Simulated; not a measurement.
Basis sets compared for V(en)(acac)2 (C12H22N2O4V). Charge 0, multiplicity 4. Geometry PBE-D4/def2-SVP. The program on 2 threads of AMD EPYC 7R13 on a shared host and a share (18 GiB) of an NVIDIA H100 80GB HBM3; times are rough, and most runs start from earlier orbitals.

```xyz
41

V     0.010    0.096    0.041
N     1.175    1.933   -0.330
C     0.536    3.025    0.426
C     0.134    2.515    1.811
N    -0.779    1.367    1.663
H     2.151    1.780   -0.040
H     1.175    2.120   -1.341
H     1.178    3.930    0.527
H    -0.374    3.320   -0.136
H     1.035    2.147    2.344
H    -0.295    3.349    2.412
H    -1.737    1.662    1.427
H    -0.827    0.806    2.523
O     0.949   -0.791   -1.464
C     2.117   -1.339   -1.411
C     2.617   -1.921   -2.715
C     2.925   -1.425   -0.249
C     2.566   -0.981    1.047
C     3.512   -1.196    2.208
O     1.445   -0.406    1.339
H     3.665   -2.270   -2.658
H     1.973   -2.777   -3.013
H     2.524   -1.165   -3.524
H     3.905   -1.913   -0.357
H     4.502   -1.579    1.891
H     3.068   -1.921    2.925
H     3.652   -0.247    2.769
O    -1.383    0.927   -1.126
C    -2.617    0.552   -1.220
C    -3.486    1.389   -2.134
C    -3.167   -0.572   -0.558
C    -2.458   -1.471    0.279
C    -3.172   -2.669    0.865
O    -1.212   -1.363    0.599
H    -4.555    1.105   -2.089
H    -3.384    2.466   -1.879
H    -3.138    1.282   -3.185
H    -4.230   -0.789   -0.737
H    -4.260   -2.665    0.662
H    -3.003   -2.709    1.962
H    -2.737   -3.603    0.449
```

Single mean-field runs in def2-TZVP are fitted with def2-universal-jkfit.

Binding counts from free atoms (V quartet, N quartet, C triplet, H doublet, O triplet) in the same basis, without a counterpoise term.

```json
{"level": "PBE-D4/def2-SVP", "functions": "393", "energy (Eh)": "-1823.1261", "HOMO (eV)": "-2.07", "LUMO (eV)": "-1.53", "binding per atom (eV)": "–", "wall time": "17 s"}
{"level": "PBE0-D4/def2-SVP", "functions": "393", "energy (Eh)": "-1823.1933", "HOMO (eV)": "-3.49", "LUMO (eV)": "-0.58", "binding per atom (eV)": "4.54", "wall time": "19 s"}
```

Q: Estimate the rows for PBE-D4/def2-TZVP (with forces), PBE0-D4/def2-TZVP.

A: 
```tsv
level	functions	energy (Eh)	HOMO (eV)	LUMO (eV)	binding per atom (eV)	wall time
PBE-D4/def2-TZVP (with forces)	735	-1824.2202	-2.28	-1.77	–	15 s
PBE0-D4/def2-TZVP	735	-1824.2724	-3.62	-0.78	–	19 s
```
